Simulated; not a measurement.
## Molecular dynamics of ClH₇O₂SiSn

Input file:

```yaml
crystal:
  periodic: [false, false, false]
  atoms:
    - { symbol: Sn, position_ang: [-0.000977, 0.230512, -0.200592] }
    - { symbol: Cl, position_ang: [-1.240226, 0.44894, 2.314632] }
    - { symbol: O, position_ang: [1.579041, 0.309, -1.382332] }
    - { symbol: H, position_ang: [2.100933, -0.493027, -1.354936] }
    - { symbol: H, position_ang: [-1.305474, 0.951549, -0.983978] }
    - { symbol: O, position_ang: [0.068363, -1.662362, 0.272319] }
    - { symbol: H, position_ang: [-0.437659, -1.829399, 1.068928] }
    - { symbol: Si, position_ang: [1.627821, 2.042127, 1.215069] }
    - { symbol: H, position_ang: [2.822518, 1.201923, 1.416482] }
    - { symbol: H, position_ang: [1.746686, 2.932525, 0.044737] }
    - { symbol: H, position_ang: [1.317086, 2.830787, 2.42632] }
    - { symbol: H, position_ang: [0.107785, 1.141224, 1.602453] }
basis:
  gaussian: { orbitals: def2-SVP }
hamiltonian:
  xc: { name: BHLYP }
  dispersion: d4
md:
  timestep: 0.5
  n_steps: 200
  ensemble: nve
  temperature: 300.0
  initial_velocities: maxwell_boltzmann
  seed: 10605
```

Launched with:

```bash
$ dft run input.yaml --threads 4 --pin off --max-ram 5120MiB --backend cpu --events-out ev --progress --plain --runs-dir out
```

It starts at the highest image of a converged band. Of that band: A structure lower than the last end lies on the path between it and the top, so the climb from that side starts below the end, which may itself be a saddle point or a shallow side well. Neighbouring images differ by up to 1.5 eV, so the band resolves the path poorly. A vibrational analysis at the climbing image gives one clearly imaginary mode, 1213i cm⁻¹: a first-order saddle point.

Output, in part (step lines, the closing report, with atoms numbered from 0):

```
md step     0: t =     0.00 fs  T =   300.0 K  F+E_penalty+E_count = -30425.19836893 eV  E_kin = 0.387780 eV  conserved = -30424.81058893 eV  (26 SCF iters)
[... lines left out ...]
Total energy: -30426.92129050 eV, -1118.1687333178 hartree
Atom 0 at    -0.281574     0.024630    -0.168883 Å, force     0.929595     0.219587     0.196579 eV/Å
Atom 1 at    -1.439734     0.382751     1.943217 Å, force     0.851533    -0.031413    -0.930754 eV/Å
Atom 2 at     1.614810     0.571490    -0.711228 Å, force    -1.646653    -0.294885     0.690783 eV/Å
Atom 3 at     2.045719    -0.286827    -0.697346 Å, force     0.318873     0.096951     0.007079 eV/Å
Atom 4 at    -1.385099     0.539957    -1.321912 Å, force    -0.103575     0.142345    -0.150298 eV/Å
Atom 5 at     0.169035    -1.888647    -0.108442 Å, force    -0.283667     0.328295     0.029531 eV/Å
Atom 6 at    -0.445832    -2.328706     0.472593 Å, force     0.019599    -0.407660     0.126442 eV/Å
Atom 7 at     2.799147     2.880406     1.384469 Å, force    -0.465249     0.020055     0.554180 eV/Å
Atom 8 at     3.166177     3.841193     0.308572 Å, force    -0.416271     0.078243     0.206213 eV/Å
Atom 9 at     1.353924     2.396320     1.389344 Å, force     0.782436     0.331544    -0.170096 eV/Å
Atom 10 at     3.080572     3.373895     2.767653 Å, force    -0.231670     0.429780    -0.272517 eV/Å
Atom 11 at     3.796931     1.842917     1.300853 Å, force     0.245049    -0.912840    -0.287141 eV/Å
Dipole moment:    -0.343494    -0.196746    -0.251839 e Å
```

The steps, from the saved trajectory:

```
time (fs)  T (K)  potential energy less start (eV)  conserved less start (meV/atom)
        0    300                             0.000                             0.00
        3    233                             0.087                             0.08
        6    245                             0.072                             0.05
        9    262                             0.050                             0.04
       12    291                             0.013                             0.04
       15    390                            -0.116                             0.02
       18    447                            -0.189                             0.05
       21    556                            -0.331                             0.01
       24    619                            -0.411                             0.03
       27    645                            -0.445                             0.06
       30    729                            -0.554                             0.04
       33    857                            -0.719                             0.03
       36    951                            -0.841                             0.01
       39    935                            -0.821                             0.05
       42    962                            -0.856                             0.02
       45    974                            -0.871                             0.06
       48   1085                            -1.015                             0.04
       51   1195                            -1.156                             0.01
       54   1203                            -1.167                             0.03
       57   1163                            -1.115                             0.02
       60   1040                            -0.955                             0.08
       63   1071                            -0.997                             0.03
       66   1127                            -1.068                             0.04
       69   1175                            -1.131                             0.05
       72   1232                            -1.205                             0.00
       75   1175                            -1.130                             0.06
       78   1188                            -1.148                             0.05
       81   1251                            -1.228                             0.05
       84   1366                            -1.377                             0.03
       87   1478                            -1.523                             0.01
       90   1487                            -1.533                             0.06
       93   1512                            -1.566                             0.03
       96   1526                            -1.584                             0.04
       99   1592                            -1.670                             0.05
```

The run went to its last step. The conserved energy stayed within 0.091 meV per atom of its start (net change 0.021 meV per atom), so the integration is sound. The kinetic energy rose, since the run started high on the potential surface and went downhill. It ends in pieces (ClH3O2Sn + H4Si), so much of that is their flight and rotation, not heat. A run of 0.1 ps of so small a system gives no equilibrium averages. The orbitals stay closed-shell, which can raise the energy where a bond breaks towards radicals; this wasn't checked here.

Between its relaxed ends the band would form Sn1–Si8, Cl2–H12 and break Sn1–Cl2, Si8–H12. These pairs go: Sn1–Si8 2.82 → 4.48 Å, Cl2–H12 1.67 → 5.47 Å, Sn1–Cl2 2.81 → 2.44 Å, Si8–H12 1.81 → 1.44 Å. In the last frame they stand as before the step (other bonds may differ from the relaxed reactants and products). Also parted: Sn1–H12 2.02 → 4.70 Å. It ends as ClH3O2Sn + H4Si. Pairs count as bonded within 1.25 times the sum of covalent radii (0.12 Å more for H–H).

Last frame:

```xyz
12
Properties=species:S:1:pos:R:3
Sn -0.282 0.025 -0.169
Cl -1.440 0.383 1.943
O 1.615 0.572 -0.711
H 2.046 -0.287 -0.697
H -1.385 0.540 -1.322
O 0.169 -1.889 -0.108
H -0.446 -2.329 0.473
Si 2.799 2.880 1.385
H 3.166 3.841 0.309
H 1.354 2.396 1.389
H 3.081 3.374 2.768
H 3.797 1.843 1.301
```

Run time: 8.6 min on 4 threads of Arm Neoverse V2 (shared host), peak memory 0.34 GiB.
